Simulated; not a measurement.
Start from `C[Si](Cl)(Cl)I` and change one atom or group to get `C[SiH](Cl)I`.

PBE0-D4/def2-TZVP geometries, multiplicity 1.

Elements past krypton have def2 core potentials.  Spin–orbit coupling is left out; it splits and shifts lone-pair levels of the heavy atoms by tenths of an eV.

```
                               property  `C[Si](Cl)(Cl)I`
    HOMO–LUMO gap (PBE/def2-TZVPP) / eV              5.06
HOMO–LUMO gap (ωB97M-V/def2-TZVPP) / eV             11.14
  HOMO energy (ωB97M-V/def2-TZVPP) / eV            -10.06
     LUMO energy (PBE0/def2-TZVPP) / eV             -0.83
    HOMO energy (B3LYP/def2-TZVPP) / eV             -7.67
  LUMO energy (ωB97M-V/def2-TZVPP) / eV              1.08
```

Question: What does the change do to each property? (Estimate.)

Answer: Computed: 
| property | `C[SiH](Cl)I` | shift |
| --- | --- | --- |
| HOMO–LUMO gap (PBE/def2-TZVPP) / eV | 5.21 | 0.15 |
| HOMO–LUMO gap (ωB97M-V/def2-TZVPP) / eV | 11.21 | 0.07 |
| HOMO energy (ωB97M-V/def2-TZVPP) / eV | -9.90 | 0.16 |
| LUMO energy (PBE0/def2-TZVPP) / eV | -0.55 | 0.28 |
| HOMO energy (B3LYP/def2-TZVPP) / eV | -7.52 | 0.15 |
| LUMO energy (ωB97M-V/def2-TZVPP) / eV | 1.31 | 0.23 |

With PBE0 the HOMO rises by 0.16 eV and the LUMO rises by 0.28 eV, so the gap widens by about 0.12 eV. PBE moves the HOMO by 0.14 eV and ωB97M-V by 0.16 eV.

B3LYP here is the variant with VWN-RPA as its local correlation; programs differ in this.

Positive LUMOs are unbound, so they and the gaps depend on the basis.

Wall-clock times of runs on species here (8 atoms): PBE0-D4/def2-TZVPP single point (2 runs), 2.9 to 3.7 s each; B97M-V/def2-TZVPP single point (2 runs), 5 to 8.5 s each; wB97M-V/def2-TZVPP single point (2 runs), 7.5 to 10 s each; PBE0-D4/def2-TZVP relaxation (2 runs), 18 to 20 s each; PBE0-D4/def2-TZVP vibrational analysis (2 runs), 91 to 96 s each. They ran on 4 threads of Arm Neoverse V2 or Intel Xeon Platinum 8581C. The hosts were shared, and the program was a development build.
